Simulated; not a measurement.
Np10+, 83 electrons, occupied as [Xe] 4f14 5d10 6s1 6p(1/2: 2, 3/2: 2) (not the ground configuration).

Calculated with a radial shooting solver on a logarithmic mesh with Libxc functionals: Dirac Kohn-Sham, relativistic LDA (MacDonald-Vosko exchange, VWN5 correlation), spin-unpolarised, spherical densities, finite nucleus; Fermi nuclear charge, rms radius 5.7436 fm.

Energy parts (eV):
total: -782349.76
kinetic: 957726.03
electron-nucleus: -2008077.03
Hartree: 278796.58
exchange-correlation: -10795.34

Orbitals (lengths in bohr, moments of r in powers of bohr; r(90%) holds 90 % of the orbital's charge):
| orbital | occ. | eigenvalue (eV) | <r^4> | <1/r> | r(90%) | <r^2> |
|---|---|---|---|---|---|---|
| 1s1/2 | 2 | -117952.1 | 1.889e-07 | 124.1 | 0.0250 | 0.0002568 |
| 2s1/2 | 2 | -22268.56 | 0.00002546 | 31.46 | 0.0885 | 0.003772 |
| 2p1/2 | 2 | -21517.38 | 0.00001448 | 31.43 | 0.0765 | 0.002591 |
| 2p3/2 | 4 | -17543.29 | 0.00002766 | 23.00 | 0.0902 | 0.003752 |
| 3s1/2 | 2 | -5762.808 | 0.0009023 | 11.45 | 0.215 | 0.02437 |
| 3p1/2 | 2 | -5415.037 | 0.0007616 | 11.37 | 0.207 | 0.02183 |
| 3p3/2 | 4 | -4495.502 | 0.001220 | 9.133 | 0.232 | 0.02792 |
| 3d3/2 | 4 | -3937.403 | 0.0007677 | 9.044 | 0.207 | 0.02089 |
| 3d5/2 | 6 | -3750.632 | 0.0008786 | 8.595 | 0.214 | 0.02251 |
| 4s1/2 | 2 | -1592.014 | 0.01818 | 4.920 | 0.452 | 0.1126 |
| 4p1/2 | 2 | -1433.550 | 0.01839 | 4.815 | 0.455 | 0.1120 |
| 4p3/2 | 4 | -1191.737 | 0.02823 | 4.041 | 0.506 | 0.1392 |
| 4d3/2 | 4 | -937.0213 | 0.02929 | 3.868 | 0.512 | 0.1379 |
| 4d5/2 | 6 | -892.3663 | 0.03296 | 3.710 | 0.528 | 0.1465 |
| 4f5/2 | 6 | -555.9610 | 0.03409 | 3.453 | 0.533 | 0.1386 |
| 4f7/2 | 8 | -544.1326 | 0.03608 | 3.394 | 0.541 | 0.1428 |
| 5s1/2 | 2 | -472.6899 | 0.3136 | 2.209 | 0.918 | 0.4742 |
| 5p1/2 | 2 | -409.8192 | 0.3695 | 2.103 | 0.958 | 0.5108 |
| 5p3/2 | 4 | -350.0974 | 0.5594 | 1.821 | 1.06 | 0.6294 |
| 5d3/2 | 4 | -256.1904 | 0.8585 | 1.621 | 1.19 | 0.7657 |
| 5d5/2 | 6 | -246.8557 | 0.9606 | 1.564 | 1.22 | 0.8105 |
| 6s1/2 | 1 | -180.8070 | 4.787 | 1.043 | 1.81 | 1.878 |
| 6p1/2 | 2 | -158.6715 | 6.228 | 0.9716 | 1.94 | 2.136 |
| 6p3/2 | 2 | -143.4475 | 8.809 | 0.8717 | 2.11 | 2.548 |

The highest occupied level is 6p3/2 at -143.45 eV. The density falls to 0.001 e/bohr^3 at r = 2.78 bohr. The electron density at the nucleus is 6.633e+06 e/bohr^3. Summed over all electrons, <r^2> = 28.52 bohr^2, which gives a Langevin (diamagnetic) susceptibility term of -22.6 x 10^-6 cm^3/mol.

Cost: the run behind this needed 0.39 s of wall time on one thread (processor not recorded).
